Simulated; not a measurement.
Relaxed structures of CH₂BOSi, doublet (PBE0-D4/def2-TZVP; forces vanish, vibrations not checked; lower isomers may exist, and structures with a doubtful reference or unclear bonds are left out; Å). Basis: def2-TZVPP; cores frozen in the correlated methods; orbitals are unrestricted.

Task: Rank them by CCSD(T) energy, lowest first, and give each one's height above the lowest. Links in brackets join atoms within 1.22 times the sum of their covalent radii (1.1 for two metals). (To be estimated.)
A.
CH₂BOSi ([O][Si]1[BH][CH]1)
```
6
angstrom
B 1.2397 0.2727 -0.7412
C 0.8268 0.1498 0.6133
Si -0.6924 -0.1329 -0.2318
O -2.1787 -0.4316 -0.2956
H 1.9143 0.4369 -1.6979
H 1.1806 0.1916 1.6371
```
B.
CH₂BOSi ([BH][C][Si][OH])
```
6
angstrom
B 1.7070 0.3689 -0.7957
C 0.6020 0.1226 -0.0367
Si -1.0360 -0.1994 -0.3460
O -2.1505 -0.4593 0.8196
H 2.7089 0.5888 -1.3692
H -1.8313 -0.4217 1.7280
```
C.
CH₂BOSi ([BH2][C][Si][O])
```
6
angstrom
B 1.8619 0.7094 -0.7352
C 0.5428 0.2705 -0.3417
Si -0.9780 -0.2320 0.1116
O -2.3564 -0.6877 0.5221
H 2.4662 0.1181 -1.5875
H 2.3610 1.6680 -0.2121
```

Result: The calculation gives: A (0.00 kcal/mol), B (3.26 kcal/mol), C (25.37 kcal/mol). Heights count from the lowest.

No T1 diagnostic of these runs exceeds 0.026. ⟨S²⟩ of the unrestricted Hartree–Fock references: 0.76 to 0.78 (a pure state has 0.75).

For scale, one of the runs: CCSD(T)/def2-TZVPP, 163 basis functions, launched by `dft run in.yaml --threads 2 --pin off --events-out ev --progress --plain --max-ram 4352MiB`. Hardware: 2 CPU threads of an Intel Xeon, shared host. Wall time 2.5 min; peak host memory 3 GiB.
